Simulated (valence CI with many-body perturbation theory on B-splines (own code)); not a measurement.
## Which ion has this spectrum?

A relativistic CI+MBPT calculation for an atom or ion with 31 electrons gives these levels (Ry):

```csv
J,Parity,E,g
1/2,odd,0.00,0.64
1/2,even,15.85,2.01
3/2,odd,78.93,1.32
3/2,even,92.76,1.60
5/2,even,93.98,1.32
3/2,even,95.44,1.02
1/2,even,95.67,1.31
3/2,even,102.22,0.79
3/2,odd,111.24,1.30
3/2,odd,114.85,0.51
5/2,even,115.85,1.19
5/2,odd,116.07,1.00
1/2,odd,117.83,0.42
3/2,odd,118.21,1.22
```

The energies are calculated, and their last digits are not significant.

Question: Which is it?
A. Fl83+
B. Ts86+
C. Nh82+
D. Mc84+

Answer: A. Fl83+, ground level (4s^2 4p1/2) J=1/2.

Run time: the calculation behind this took 83 s on one thread of Intel Xeon 6975P-C (Granite Rapids). The host was shared, so the time is rough.
